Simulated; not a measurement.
Harmonic frequencies (cm⁻¹) at PBE0-D4/def2-TZVP from the program: 50, 83, 237, 274, 307, 405, 548, 619, 723, 1074, 1174, 1222, 1345, 1477, 2017, 2994, 3033, 3844.

Each molecule was computed in one conformer, which needn't be the lowest.

Question: Which molecule is it?
A. `C[O][GaH][Br]`
B. `FC1NBO1`
C. `C=[C]1[Zn][BH][Se]1`
D. `O[CH2][GaH][Br]`

Answer: D.

Wall times of runs on species here: PBE0-D4/def2-TZVP vibrational analysis (4 runs), 69 s to 2.2 min each. They ran on 2 to 4 threads of various AMD EPYC, Arm Neoverse and Intel Xeon processors, plus one NVIDIA H100 GPU for one of the runs. Shared hosts and GPUs; development build.
